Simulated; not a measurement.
The numbers below are computed, except where a source is named.
Removal energies from the hassium ion Hs12+, [Hg] 5f14 6p2, by Delta-SCF beside the eigenvalue of the level emptied. Level of theory: scalar-relativistic Kohn-Sham, BLYP, spin-polarised, spherical densities, finite nucleus; Fermi nuclear charge, rms radius of each element as measured or else 0.836 A^(1/3) + 0.57 fm (a radial shooting solver on a logarithmic mesh with Libxc functionals). Open shells are filled with parallel spins first.

removed from          final configuration  Delta-SCF (eV)  -eigenvalue (eV)
6p                          [Hg] 5f14 6p1          232.26            223.09
5f                          [Hg] 5f13 6p2          242.43            229.46
6s            [Xe] 4f14 5d10 5f14 6s1 6p2          296.82            286.33
5d             [Xe] 4f14 5d9 5f14 6s2 6p2          421.56            407.51

Time and hardware: 5 timed runs behind this took 0.72 to 0.78 s of wall time each (median 0.73 s), on one thread (processor not recorded).
